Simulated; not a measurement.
Rf+, 103 electrons, occupied as [Rn] 5f14 6d1 7s1.5 7d0.5 (fractional occupations, a model configuration). Calculated with a radial shooting solver on a logarithmic mesh with Libxc functionals: Dirac Kohn-Sham, PBE, spin-unpolarised, spherical densities, finite nucleus; open shells fill j = l - 1/2 first; Fermi nuclear charge, rms radius 5.95 fm (estimated from 0.836 A^(1/3) + 0.57 fm).

Unscreened Slater integrals over Kohn-Sham orbitals (eV). Large and small components are both included. Empty in this configuration: 6d5/2.

integral,value
"F0(7d3/2,7d3/2)",3.2505
"F2(7d3/2,7d3/2)",1.7691
"F0(7d3/2,6d3/2)",4.1738
"F2(7d3/2,6d3/2)",0.82400
"G0(7d3/2,6d3/2)",0.21263
"G2(7d3/2,6d3/2)",0.26251
"F0(7d3/2,7s1/2)",4.0648
"G2(7d3/2,7s1/2)",0.22956
"F0(7d3/2,5f7/2)",4.3875
"F2(7d3/2,5f7/2)",0.37220
"G3(7d3/2,5f7/2)",0.11335
"G5(7d3/2,5f7/2)",0.088719
"F0(7d3/2,6d5/2)",4.1484
"F2(7d3/2,6d5/2)",0.87621
"G2(7d3/2,6d5/2)",0.26702
"G4(7d3/2,6d5/2)",0.21546
"F0(6d3/2,6d3/2)",10.743
"F2(6d3/2,6d3/2)",5.5900
"F0(6d3/2,7s1/2)",9.0981
"G2(6d3/2,7s1/2)",3.4720
"F0(6d3/2,5f7/2)",13.584
"F2(6d3/2,5f7/2)",4.0101
"G3(6d3/2,5f7/2)",1.5275
"G5(6d3/2,5f7/2)",1.1603
"F0(6d3/2,6d5/2)",10.374
"F2(6d3/2,6d5/2)",5.3765
"G2(6d3/2,6d5/2)",5.3575
"G4(6d3/2,6d5/2)",3.5197
"F0(7s1/2,7s1/2)",8.2306
"F0(7s1/2,5f7/2)",10.444
"G3(7s1/2,5f7/2)",0.52807
"F0(7s1/2,6d5/2)",8.9007
"G2(7s1/2,6d5/2)",3.7241
"F0(5f7/2,5f7/2)",25.889
"F2(5f7/2,5f7/2)",12.866
"F4(5f7/2,5f7/2)",8.4293
"F6(5f7/2,5f7/2)",6.2036
"F0(5f7/2,6d5/2)",12.799
"F2(5f7/2,6d5/2)",3.5192
"F4(5f7/2,6d5/2)",1.7270
"G1(5f7/2,6d5/2)",1.5869
"G3(5f7/2,6d5/2)",1.2449
"G5(5f7/2,6d5/2)",0.95224
"F0(6d5/2,6d5/2)",10.045
"F2(6d5/2,6d5/2)",5.2178
"F4(6d5/2,6d5/2)",3.4239

Timing: the run behind this needed 0.25 s of wall time on one thread (processor not recorded).
